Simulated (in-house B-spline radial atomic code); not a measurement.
The outermost shell (largest non-relativistic mean radius) with and without relativity; Dirac values are averaged over j. Computed with a B-spline radial code for spherical atoms: non-relativistic Hartree-Fock and Dirac-Hartree-Fock, averages of the configuration (point nuclei without relativity, finite nuclei with it).

| ion | configuration | outermost shell | radius non-relativistic (bohr) | radius Dirac (bohr) | radius change (%) | level non-relativistic (eV) | level Dirac (eV) | spin-orbit splitting (eV) |
| --- | --- | --- | --- | --- | --- | --- | --- | --- |
| O | [He] 2s2 2p4 | 2p | 1.2391 | 1.2391 | -0.00099783 | -16.767 | -16.758 | 0.039202 |
| S | [Ne] 3s2 3p4 | 3p | 2.0693 | 2.069 | -0.011813 | -11.601 | -11.586 | 0.092271 |
| Se | [Ar] 3d10 4s2 4p4 | ? | ? | ? | ? | ? | ? | ? |
| Te | [Kr] 4d10 5s2 5p4 | 5p | 2.7011 | 2.6771 | -0.88625 | -9.540 | -9.5151 | 0.87551 |
| Po | [Xe] 4f14 5d10 6s2 6p4 | ? | ? | ? | ? | ? | ? | ? |
| Lv | [Rn] 5f14 6d10 7s2 7p4 | 7p | 3.1789 | 3.008 | -5.3738 | -8.434 | -9.352 | 7.9807 |

Q: Fill in the row of Se.

A: outermost shell: 4p; radius non-relativistic (bohr): 2.3089; radius Dirac (bohr): 2.3017; radius change (%): -0.30853; level non-relativistic (eV): -10.681; level Dirac (eV): -10.653; spin-orbit splitting (eV): 0.41046.

Q: Fill in the row of Po.

A: outermost shell: 6p; radius non-relativistic (bohr): 2.895; radius Dirac (bohr): 2.8132; radius change (%): -2.8241; level non-relativistic (eV): -9.053; level Dirac (eV): -9.1358; spin-orbit splitting (eV): 2.7598.

Timing: 12 timed runs behind this took 0.04 to 2.6 s of wall time each (median 0.54 s), on one thread (processor not recorded).
